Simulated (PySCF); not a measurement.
Computed with delta-SCF UKS SCAN, pcX-2 on the ionised atom, pcseg-1 elsewhere, spin-free X2C in PySCF. Geometries: PBE0-D3(BJ)/def2-SVP; isolated species, one conformer each. Values against the vacuum level.

(1) Rank by computed C 1s binding energy, lowest first.
A. C1 in `[CH3:1][C:2]#[C:3][c:4]1[cH:5][cH+:6]1`
B. C3 in `[CH3:1][C+:2]([CH2:3][F:4])[CH2:5][CH:6]1[CH2:7][CH2:8]1`
C. C1 in `[CH3:1][CH2:2][c:3]1[cH:4][cH:5][nH+:6][cH:7][c:8]1[Cl:9]`
D. Carbon in `C[SiH2][SiH2]Br`
E. C1 in `[CH3:1][CH:2]([CH3:3])[N+:4](=[O:5])[O-:6]`

## Answers

(1) D (290.52 eV), E (291.41 eV), C (294.26 eV), A (295.97 eV), B (298.81 eV).

The highest is bonded to F, C and 2 H in a species of charge +1, the lowest to 3 H and Si; the range is 8.29 eV.

Time and hardware: 5 timed runs behind this (inputs of 11 to 20 atoms) took 30 s to 6.1 min of wall time each (median 54 s), on one thread of Intel Xeon 6975P-C (where recorded). Some hosts were shared with other jobs, which can slow a run.
